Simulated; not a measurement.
**Nudged elastic band run: C3H5Si, charge +1**

Input file:

```yaml
crystal:
  periodic: [false, false, false]
  atoms:
    - { symbol: C, position_ang: [0.211598, 1.619453, -2.134839] }
    - { symbol: C, position_ang: [0.361295, 1.002303, -1.075926] }
    - { symbol: Si, position_ang: [0.58825, 0.125071, 0.444543] }
    - { symbol: C, position_ang: [-0.589053, -1.145577, 1.034461] }
    - { symbol: H, position_ang: [0.079441, 2.164112, -3.069233] }
    - { symbol: H, position_ang: [1.798416, 0.478091, 1.23758] }
    - { symbol: H, position_ang: [-1.425409, -1.30772, 0.328108] }
    - { symbol: H, position_ang: [-0.039883, -2.099821, 1.205811] }
    - { symbol: H, position_ang: [-0.984655, -0.835912, 2.029485] }
total_charge: 1
magnetization:
  spin_polarized: true
basis:
  gaussian: { orbitals: def2-SVP }
hamiltonian:
  xc: pbe
  dispersion: d4
neb:
  order_check: false
  images: 5
  f_tol: 0.05
  max_iterations: 60
  final_atoms:
    - { symbol: C, position_ang: [0.35778397, 1.00426846, -1.07658184] }
    - { symbol: C, position_ang: [0.20472081, 1.63337408, -2.12787288] }
    - { symbol: Si, position_ang: [0.59438021, 0.11079518, 0.43307332] }
    - { symbol: C, position_ang: [-0.58726797, -1.15002021, 1.0342835] }
    - { symbol: H, position_ang: [0.07087398, 2.18919991, -3.05537251] }
    - { symbol: H, position_ang: [1.81817976, 0.44747831, 1.21275401] }
    - { symbol: H, position_ang: [-1.39971389, -1.35032892, 0.30989271] }
    - { symbol: H, position_ang: [-0.03658278, -2.08828918, 1.27134474] }
    - { symbol: H, position_ang: [-1.02237408, -0.79647763, 1.99846894] }
  initial_path:
    images:
      - { positions_ang: [[0.211598, 1.619453, -2.134839], [0.361295, 1.002303, -1.075926], [0.58825, 0.125071, 0.444543], [-0.589053, -1.145577, 1.034461], [0.079441, 2.164112, -3.069233], [1.798416, 0.478091, 1.23758], [-1.425409, -1.30772, 0.328108], [-0.039883, -2.099821, 1.205811], [-0.984655, -0.835912, 2.029485]] }
      - { positions_ang: [[0.29981193, 1.71583204, -2.13483828], [0.42885839, 1.08408191, -1.09313245], [0.62845958, 0.16951126, 0.42891096], [-0.58893319, -1.10147012, 0.96946861], [-0.09669391, 1.74582929, -2.70803978], [1.82729624, 0.50145414, 1.22487009], [-1.40611893, -1.2304651, 0.24339841], [-0.07740206, -2.06948007, 1.12051243], [-1.01527805, -0.81529335, 1.94884002]] }
      - { positions_ang: [[0.38802586, 1.81221109, -2.13483756], [0.49642178, 1.16586082, -1.1103389], [0.66866916, 0.21395151, 0.41327893], [-0.58881338, -1.05736323, 0.90447622], [-0.27282881, 1.32754658, -2.34684656], [1.85617648, 0.52481728, 1.21216017], [-1.38682886, -1.15321021, 0.15868882], [-0.11492112, -2.03913915, 1.03521385], [-1.0459011, -0.79467469, 1.86819503]] }
      - { positions_ang: [[0.47623979, 1.90859013, -2.13483684], [0.56398517, 1.24763973, -1.12754535], [0.70887874, 0.25839177, 0.39764689], [-0.58869357, -1.01325635, 0.83948383], [-0.44896372, 0.90926387, -1.98565333], [1.88505671, 0.54818042, 1.19945026], [-1.36753879, -1.07595531, 0.07397923], [-0.15244018, -2.00879822, 0.94991528], [-1.07652415, -0.77405604, 1.78755005]] }
      - { positions_ang: [[0.43675451, 1.60714957, -1.78208518], [0.44423038, 1.37621785, -1.46098786], [0.67071256, 0.2091929, 0.4094557], [-0.58821837, -1.0588443, 0.90441705], [-0.27568449, 1.33590922, -2.34222639], [1.8627644, 0.51461305, 1.20388484], [-1.37826382, -1.16741318, 0.15261705], [-0.11382105, -2.03529521, 1.05705843], [-1.05847413, -0.7815299, 1.85785635]] }
      - { positions_ang: [[0.39726924, 1.30570902, -1.42933351], [0.32447559, 1.50479597, -1.79443037], [0.63254638, 0.15999404, 0.42126451], [-0.58774317, -1.10443225, 0.96935028], [-0.10240526, 1.76255456, -2.69879945], [1.84047208, 0.48104568, 1.20831943], [-1.38898886, -1.25887105, 0.23125488], [-0.07520191, -2.06179219, 1.16420158], [-1.0404241, -0.78900377, 1.92816265]] }
      - { positions_ang: [[0.35778397, 1.00426846, -1.07658184], [0.20472081, 1.63337408, -2.12787288], [0.59438021, 0.11079518, 0.43307332], [-0.58726797, -1.15002021, 1.0342835], [0.07087398, 2.18919991, -3.05537251], [1.81817976, 0.44747831, 1.21275401], [-1.39971389, -1.35032892, 0.30989271], [-0.03658278, -2.08828918, 1.27134474], [-1.02237408, -0.79647763, 1.99846894]] }
```

Run as:

```bash
$ dft run input.yaml --threads 2 --pin off --max-ram 3072MiB --backend cpu --events-out ev --progress --plain --runs-dir out
```

Output, in part (warnings, iteration lines, the closing report on the highest movable image, with atoms numbered from 0; the dipole of an ion depends on the origin):

```
NEB end point (image 0): max|allowed force component| = 1.498e-2 eV/Å (the criterion of neb.relax_end_points is 1.000e-2)
NEB end point (image 6): max|allowed force component| = 6.689e-3 eV/Å (the criterion of neb.relax_end_points is 1.000e-2)
NEB iter   1: max|band force component| = 6.515e2 eV/Å  barrier→ = 250.4485 eV  barrier← = 250.4483 eV  Δτ_max = 0.2000 Å  (427 SCF iters)
NEB iter   2: max|band force component| = 3.623e2 eV/Å  barrier→ = 158.5152 eV  barrier← = 158.5150 eV  Δτ_max = 0.1984 Å  (271 SCF iters)
NEB iter   3: max|band force component| = 2.994e2 eV/Å  barrier→ = 105.6743 eV  barrier← = 105.6742 eV  Δτ_max = 0.1949 Å  (187 SCF iters)
NEB iter   4: max|band force component| = 2.477e2 eV/Å  barrier→ = 73.8030 eV  barrier← = 73.8028 eV  Δτ_max = 0.1932 Å  (226 SCF iters)
NEB iter   5: max|band force component| = 8.931e1 eV/Å  barrier→ = 28.4420 eV  barrier← = 28.4419 eV  Δτ_max = 0.1913 Å  (181 SCF iters)
NEB iter   6: max|band force component| = 5.724e1 eV/Å  barrier→ = 17.4635 eV  barrier← = 17.4633 eV  Δτ_max = 0.2000 Å  (173 SCF iters)
NEB iter   7: max|band force component| = 1.962e1 eV/Å  barrier→ = 7.4605 eV  barrier← = 7.4604 eV  Δτ_max = 0.1047 Å  (175 SCF iters)
NEB iter   8: max|band force component| = 1.253e1 eV/Å  barrier→ = 6.4162 eV  barrier← = 6.4161 eV  Δτ_max = 0.1008 Å  (173 SCF iters)
NEB iter   9: max|band force component| = 8.366e0 eV/Å  barrier→ = 5.4814 eV  barrier← = 5.4812 eV  Δτ_max = 0.1961 Å  (165 SCF iters)
NEB iter  10: max|band force component| = 3.583e0 eV/Å  barrier→ = 4.1405 eV  barrier← = 4.1403 eV  Δτ_max = 0.2000 Å  (182 SCF iters)
NEB iter  11: max|band force component| = 3.161e0 eV/Å  barrier→ = 3.3271 eV  barrier← = 3.3270 eV  Δτ_max = 0.2000 Å  (185 SCF iters)
NEB iter  12: max|band force component| = 3.450e0 eV/Å  barrier→ = 2.8625 eV  barrier← = 2.8624 eV  Δτ_max = 0.1014 Å  (175 SCF iters)
NEB iter  13: max|band force component| = 1.676e0 eV/Å  barrier→ = 2.6289 eV  barrier← = 2.6287 eV  Δτ_max = 0.1999 Å  (166 SCF iters)
NEB iter  14: max|band force component| = 1.679e0 eV/Å  barrier→ = 2.5790 eV  barrier← = 2.5788 eV  Δτ_max = 0.1996 Å  (180 SCF iters)
NEB iter  15: max|band force component| = 8.029e-1 eV/Å  barrier→ = 2.6475 eV  barrier← = 2.6474 eV  Δτ_max = 0.1967 Å  (173 SCF iters)
NEB iter  16: max|band force component| = 8.353e-1 eV/Å  barrier→ = 2.5725 eV  barrier← = 2.5724 eV  Δτ_max = 0.1032 Å  (167 SCF iters)
NEB iter  17: max|band force component| = 3.723e-1 eV/Å  barrier→ = 2.5105 eV  barrier← = 2.5103 eV  CI = image 2  Δτ_max = 0.1513 Å  (169 SCF iters)
NEB iter  18: max|band force component| = 3.479e-1 eV/Å  barrier→ = 2.4500 eV  barrier← = 2.4498 eV  CI = image 2  Δτ_max = 0.1459 Å  (172 SCF iters)
NEB iter  19: max|band force component| = 2.950e-1 eV/Å  barrier→ = 2.4384 eV  barrier← = 2.4383 eV  CI = image 2  Δτ_max = 0.1833 Å  (167 SCF iters)
NEB iter  20: max|band force component| = 2.488e-1 eV/Å  barrier→ = 2.4372 eV  barrier← = 2.4371 eV  CI = image 2  Δτ_max = 0.0517 Å  (168 SCF iters)
NEB iter  21: max|band force component| = 2.717e-1 eV/Å  barrier→ = 2.4337 eV  barrier← = 2.4335 eV  CI = image 2  Δτ_max = 0.0160 Å  (164 SCF iters)
NEB iter  22: max|band force component| = 9.338e-2 eV/Å  barrier→ = 2.4332 eV  barrier← = 2.4331 eV  CI = image 2  Δτ_max = 0.0218 Å  (171 SCF iters)
NEB iter  23: max|band force component| = 4.574e-2 eV/Å  barrier→ = 2.4332 eV  barrier← = 2.4331 eV  CI = image 2  Δτ_max = 0.0000 Å  (326 SCF iters)
Total energy: -11044.69243930 eV, -405.8849607830 hartree
Atom 0 at     0.569939     1.930096    -2.184710 Å, force     0.000084     0.005459    -0.011366 eV/Å
Atom 1 at     0.489659     1.150244    -1.154729 Å, force    -0.000287    -0.007803     0.008748 eV/Å
Atom 2 at     0.638336     0.198801     0.360276 Å, force     0.006174     0.003930     0.008941 eV/Å
Atom 3 at    -0.598581    -1.041721     0.884577 Å, force    -0.002056    -0.005758    -0.003756 eV/Å
Atom 4 at    -0.446831     1.156151    -2.120785 Å, force    -0.000780     0.001068     0.001602 eV/Å
Atom 5 at     1.865005     0.528539     1.138999 Å, force    -0.004141     0.000256    -0.003125 eV/Å
Atom 6 at    -1.426277    -1.160018     0.158881 Å, force     0.001291     0.001027     0.001237 eV/Å
Atom 7 at    -0.084739    -2.018446     1.039151 Å, force    -0.002179    -0.000377    -0.000826 eV/Å
Atom 8 at    -1.006511    -0.743646     1.878331 Å, force     0.001894     0.002197    -0.001456 eV/Å
Dipole moment:    -0.138056    -0.521893     0.607064 e Å
```

The run converged. Neighbouring images differ by up to 2.0 eV, so the band resolves the path poorly. A vibrational analysis at the climbing image gives one clearly imaginary mode, 888i cm⁻¹: a first-order saddle point. The orbitals were unrestricted but ended closed-shell.

Final band (atoms are numbered from 1 in the order of the input):

```
image  path coordinate (Å)  energy (eV)  C1–H5 (Å)  C2–Si3 (Å)  C1–Si3 (Å)
    0                 0.00         0.00       1.09        1.77        3.00
    1                 1.02         0.44       1.07        1.75        2.94
    2                 2.04         2.43       1.28        1.80        3.08
    3                 3.14         2.07       2.22        1.84        2.48
    4                 4.24         0.92       2.33        2.43        1.80
    5                 5.34         0.15       2.32        2.92        1.76
    6                 6.44         0.00       2.32        3.00        1.77
```

Time of the run: 2 min on 2 threads of Intel(R) Xeon(R) 6975P-C (Granite Rapids), with other jobs on the host, peak memory 0.2 GiB.
